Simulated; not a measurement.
A nudged elastic band was laid between two geometries of C3H5BClN (11 atoms, charge 0, multiplicity 1).

Level of theory: RKS BLYP-D4/6-31G*.

```
movable images  : 7
climbing image  : yes
spring          : 5.0 eV/Å²
optimiser       : quadratic models (default)
start path      : IDPP
force threshold : 0.05 eV/Å
iteration limit : 60
end points      : relaxed
```

Image 0:

```xyz
11
Properties=species:S:1:pos:R:3
B -0.138 -1.476 -0.808
C 0.117 -0.144 -0.113
C 0.349 -0.193 1.215
N 0.696 -0.273 2.383
C 0.067 1.202 -0.798
Cl -1.548 2.096 -0.494
H -0.086 -2.507 -0.195
H -0.378 -1.478 -1.987
H 0.021 -0.265 3.156
H 0.839 1.902 -0.453
H 0.126 1.080 -1.885
```

Image 8:

```xyz
11
Properties=species:S:1:pos:R:3
B 0.291 -1.441 -0.813
C 0.009 -0.131 -0.084
C 0.010 -0.182 1.263
N 0.159 -0.231 2.474
C -0.263 1.186 -0.774
Cl 1.259 2.262 -0.872
H 0.485 -2.455 -0.199
H 0.298 -1.445 -2.016
H -0.610 -0.445 3.120
H -0.563 1.018 -1.815
H -1.010 1.807 -0.263
```

(1) Which bonds break or form, and what moves?

(2) What energy profile does the band end with?

(3) What is the geometry of the highest image?

(4) What are the harmonic wavenumbers there?

## Answers

(1) No bond is made or broken. The dihedral B1–C2–C5–Cl6 goes from 100 to -98°.

(2) The run converged. The highest image is number 4 of 0 to 8, 6.7 kJ/mol above the first end and 4.1 kJ/mol above the last; the last end lies 2.7 kJ/mol above the first. A vibrational analysis at the climbing image gives one clearly imaginary mode, 45i cm⁻¹: a first-order saddle point.

```json
{"image": "0", "path coordinate (Å)": "0.00", "energy (kJ/mol)": "0.0", "dihedral B1–C2–C5–Cl6 (°)": "100"}
{"image": "1", "path coordinate (Å)": "0.71", "energy (kJ/mol)": "0.9", "dihedral B1–C2–C5–Cl6 (°)": "121"}
{"image": "2", "path coordinate (Å)": "1.42", "energy (kJ/mol)": "3.2", "dihedral B1–C2–C5–Cl6 (°)": "142"}
{"image": "3", "path coordinate (Å)": "2.12", "energy (kJ/mol)": "5.5", "dihedral B1–C2–C5–Cl6 (°)": "163"}
{"image": "4", "path coordinate (Å)": "2.83", "energy (kJ/mol)": "6.7", "dihedral B1–C2–C5–Cl6 (°)": "-176"}
{"image": "5", "path coordinate (Å)": "3.49", "energy (kJ/mol)": "6.4", "dihedral B1–C2–C5–Cl6 (°)": "-157"}
{"image": "6", "path coordinate (Å)": "4.15", "energy (kJ/mol)": "5.0", "dihedral B1–C2–C5–Cl6 (°)": "-137"}
{"image": "7", "path coordinate (Å)": "4.82", "energy (kJ/mol)": "3.5", "dihedral B1–C2–C5–Cl6 (°)": "-117"}
{"image": "8", "path coordinate (Å)": "5.48", "energy (kJ/mol)": "2.7", "dihedral B1–C2–C5–Cl6 (°)": "-98"}
```

(3) 
```xyz
11
Properties=species:S:1:pos:R:3
B 0.565 -1.401 -0.779
C 0.106 -0.123 -0.089
C -0.170 -0.222 1.224
N -0.255 -0.338 2.438
C -0.054 1.192 -0.841
Cl -0.511 2.618 0.230
H 0.653 -2.425 -0.160
H 0.838 -1.375 -1.951
H -1.145 -0.580 2.890
H 0.884 1.474 -1.340
H -0.847 1.123 -1.600
```

(4) 45i, 127, 219, 229, 323, 399, 489, 573, 638, 692, 754, 836, 879, 905, 964, 1151, 1163, 1250, 1264, 1340, 1467, 2069, 2556, 2639, 3017, 3065, 3404 cm⁻¹.

Time of the run: 45 s on 2 threads of AMD EPYC 9R45 96-Core Processor (Zen 5), with other jobs on the host, peak memory 0.17 GiB.
